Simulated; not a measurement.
Born–Oppenheimer molecular dynamics of BH7O4 (12 atoms, charge 0, multiplicity 1). It starts from a rough guess of a transition structure, not a stationary point.

Computed with UKS PBE/6-31G.

```json
{
  "ensemble": "NVE (velocity Verlet)",
  "time step": "0.5 fs",
  "steps asked": "150",
  "starting velocities drawn for": "600 K",
  "seed": "815477"
}
```

Frames 2.5 fs apart, positions in Å.

Velocities at 35.0 fs (Å/ps):

```
B 8.17 5.06 3.86
H -16.32 -20.14 3.12
O -2.52 5.28 -1.08
O -3.28 -1.37 -0.06
H -19.59 9.38 23.25
O -0.13 -4.04 -5.66
H 24.45 -25.95 -36.62
O 3.61 1.82 6.09
H 2.19 -41.76 26.02
H -38.25 18.35 -13.59
H 30.33 11.61 -16.73
H -33.64 -32.61 -15.75
```

```xyz
12
Properties=species:S:1:pos:R:3 time_fs=35.0 energy_less_start_eV=-0.064 T=647
B -0.594 0.146 -0.637
H 0.595 -0.064 -1.053
O -1.515 -0.816 -0.812
O -0.860 1.498 -0.873
H 0.593 -0.136 1.423
O -0.479 0.064 1.047
H 1.560 -0.587 -0.126
O 1.774 -0.650 0.805
H -2.223 -0.650 -1.427
H -0.010 1.979 -0.901
H -1.267 0.235 1.626
H 2.547 -1.188 1.016
12
Properties=species:S:1:pos:R:3 time_fs=37.5 energy_less_start_eV=-0.196 T=750
B -0.569 0.161 -0.624
H 0.555 -0.125 -1.043
O -1.522 -0.807 -0.815
O -0.870 1.496 -0.874
H 0.486 -0.116 1.448
O -0.474 0.053 1.035
H 1.606 -0.646 -0.232
O 1.784 -0.645 0.822
H -2.264 -0.745 -1.404
H -0.091 2.047 -0.938
H -1.200 0.266 1.587
H 2.486 -1.288 0.992
12
Properties=species:S:1:pos:R:3 time_fs=40.0 energy_less_start_eV=0.058 T=556
B -0.540 0.175 -0.607
H 0.543 -0.201 -1.034
O -1.534 -0.804 -0.817
O -0.885 1.499 -0.878
H 0.350 -0.114 1.430
O -0.459 0.042 1.024
H 1.630 -0.684 -0.236
O 1.795 -0.640 0.833
H -2.345 -0.813 -1.429
H -0.135 2.154 -0.983
H -1.215 0.319 1.589
H 2.449 -1.406 0.999
12
Properties=species:S:1:pos:R:3 time_fs=42.5 energy_less_start_eV=-0.182 T=736
B -0.516 0.185 -0.593
H 0.560 -0.271 -1.029
O -1.552 -0.807 -0.823
O -0.901 1.510 -0.884
H 0.406 -0.168 1.477
O -0.454 0.034 1.012
H 1.638 -0.691 -0.118
O 1.813 -0.641 0.838
H -2.341 -0.842 -1.415
H -0.210 2.228 -1.025
H -1.234 0.368 1.567
H 2.369 -1.470 1.023
12
Properties=species:S:1:pos:R:3 time_fs=45.0 energy_less_start_eV=0.019 T=586
B -0.499 0.187 -0.583
H 0.580 -0.311 -1.022
O -1.572 -0.812 -0.829
O -0.915 1.527 -0.892
H 0.523 -0.243 1.511
O -0.455 0.030 1.006
H 1.603 -0.669 -0.066
O 1.839 -0.647 0.848
H -2.301 -0.825 -1.402
H -0.314 2.253 -1.058
H -1.207 0.393 1.491
H 2.260 -1.481 1.067
12
Properties=species:S:1:pos:R:3 time_fs=47.5 energy_less_start_eV=-0.169 T=729
B -0.494 0.181 -0.579
H 0.588 -0.310 -1.013
O -1.585 -0.818 -0.829
O -0.931 1.543 -0.900
H 0.560 -0.292 1.441
O -0.446 0.025 1.006
H 1.516 -0.624 -0.143
O 1.869 -0.653 0.869
H -2.332 -0.763 -1.476
H -0.371 2.300 -1.097
H -1.207 0.425 1.425
H 2.180 -1.535 1.142
12
Properties=species:S:1:pos:R:3 time_fs=50.0 energy_less_start_eV=0.018 T=586
B -0.502 0.172 -0.581
H 0.597 -0.276 -1.006
O -1.595 -0.824 -0.828
O -0.948 1.554 -0.907
H 0.538 -0.305 1.306
O -0.428 0.019 1.007
H 1.449 -0.583 -0.162
O 1.896 -0.659 0.889
H -2.325 -0.664 -1.549
H -0.384 2.356 -1.139
H -1.239 0.470 1.397
H 2.117 -1.610 1.210
12
Properties=species:S:1:pos:R:3 time_fs=52.5 energy_less_start_eV=-0.112 T=685
B -0.525 0.164 -0.586
H 0.613 -0.218 -1.004
O -1.608 -0.827 -0.831
O -0.964 1.565 -0.914
H 0.532 -0.298 1.208
O -0.412 0.015 1.005
H 1.447 -0.572 -0.080
O 1.920 -0.667 0.907
H -2.220 -0.554 -1.553
H -0.402 2.340 -1.162
H -1.205 0.478 1.380
H 2.039 -1.615 1.225
12
Properties=species:S:1:pos:R:3 time_fs=55.0 energy_less_start_eV=-0.160 T=723
B -0.557 0.158 -0.595
H 0.620 -0.144 -1.003
O -1.618 -0.828 -0.835
O -0.979 1.571 -0.920
H 0.581 -0.273 1.218
O -0.401 0.014 0.999
H 1.519 -0.596 0.048
O 1.941 -0.677 0.923
H -2.106 -0.438 -1.560
H -0.404 2.280 -1.176
H -1.123 0.464 1.399
H 1.961 -1.590 1.200
12
Properties=species:S:1:pos:R:3 time_fs=57.5 energy_less_start_eV=-0.379 T=890
B -0.591 0.157 -0.605
H 0.600 -0.062 -1.003
O -1.624 -0.826 -0.839
O -0.999 1.568 -0.924
H 0.623 -0.206 1.314
O -0.387 0.012 0.985
H 1.604 -0.622 0.053
O 1.962 -0.685 0.944
H -2.051 -0.320 -1.624
H -0.342 2.246 -1.204
H -1.081 0.484 1.499
H 1.905 -1.639 1.189
12
Properties=species:S:1:pos:R:3 time_fs=60.0 energy_less_start_eV=-0.161 T=725
B -0.620 0.162 -0.613
H 0.561 0.011 -1.008
O -1.631 -0.818 -0.848
O -1.019 1.561 -0.927
H 0.613 -0.103 1.415
O -0.371 0.010 0.973
H 1.680 -0.626 -0.067
O 1.982 -0.694 0.972
H -2.016 -0.271 -1.654
H -0.272 2.185 -1.227
H -1.026 0.496 1.607
H 1.873 -1.698 1.188
12
Properties=species:S:1:pos:R:3 time_fs=62.5 energy_less_start_eV=-0.094 T=672
B -0.641 0.174 -0.617
H 0.531 0.055 -1.022
O -1.641 -0.805 -0.865
O -1.037 1.554 -0.930
H 0.566 -0.005 1.438
O -0.355 0.013 0.972
H 1.781 -0.619 -0.096
O 2.001 -0.709 0.995
H -2.003 -0.311 -1.631
H -0.251 2.066 -1.225
H -0.929 0.463 1.639
H 1.863 -1.683 1.175
```

Of the whole run (75 fs, mean temperature of the second half 708 K): The conserved energy stayed within 0.49 meV per atom of its start (net change -0.47 meV per atom), so the integration is sound. A run of 0.075 ps of so small a system gives no equilibrium averages. The orbitals stay closed-shell, which can raise the energy where a bond breaks towards radicals; this wasn't checked here. Limits of this set-up: no polarisation functions.

Time of the run: 9.5 min on 1 thread of Arm Neoverse V1 (shared host), peak memory 0.13 GiB.
